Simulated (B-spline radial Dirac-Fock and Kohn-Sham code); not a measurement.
# Bk⁶⁺: non-radiative channels of the 2p1/2 vacancy

System: the Bk⁶⁺ ion, [Rn] 5f5.

Method: a relativistic independent-particle model: LDA orbitals of the hole state, radiative multipoles to third order, Auger rates from the Coulomb interaction with a continuum orbital, Dirac-Fock energies. Computed with a radial B-spline solver. Kinetic energies are configuration averages from the vacuum level; the two-hole energies are estimated from single-hole states.

```
transition  kinetic energy (eV)  width (meV)  share (%)
   L2-L3M4                328.0         1340       23.7
   L2-L3M5                566.8          296        5.2
   L2-L3N2               3202.1          263        4.6
   L2-L3N3               3525.1         51.2        0.9
   L2-L3N4               3817.6          272        4.8
   L2-L3N5               3877.8         63.5        1.1
   L2-L3O2               4479.0         61.4        1.1
   L2-L3O4               4680.2         57.4        1.0
   L2-M1M2              11474.2          155        2.7
   L2-M2M2              11856.5          152        2.7
   L2-M2M3              13037.6          358        6.3
   L2-M2M4              13667.7          156        2.8
   L2-M2M5              13883.1          221        3.9
   L2-M3M4              14827.9          180        3.2
   L2-M4M4              15446.1          125        2.2
   L2-M4M5              15672.1          501        8.8
   L2-M2N2              16498.8         67.0        1.2
   L2-M2N3              16815.3         93.1        1.6
   L2-M2N5              17167.2         56.6        1.0
   L2-M3N2              17658.9         61.9        1.1
   L2-M4N3              18607.7         43.5        0.8
   L2-M4N4              18903.1         52.7        0.9
   L2-M4N5              18959.2          117        2.1
   L2-M5N4              19126.9         85.8        1.5
```

Coster-Kronig rates are the weakest part of this model and often come out 1.5 to 2.5 times too large. The listed channels hold 85 % of the non-radiative rate. Summed by principal shells, of 5.67 eV in all: LMM 34.0 %, LLM 28.9 %, LMN 15.3 %, LLN 12.4 %, LMO 3.4 %, LLO 2.7 %.
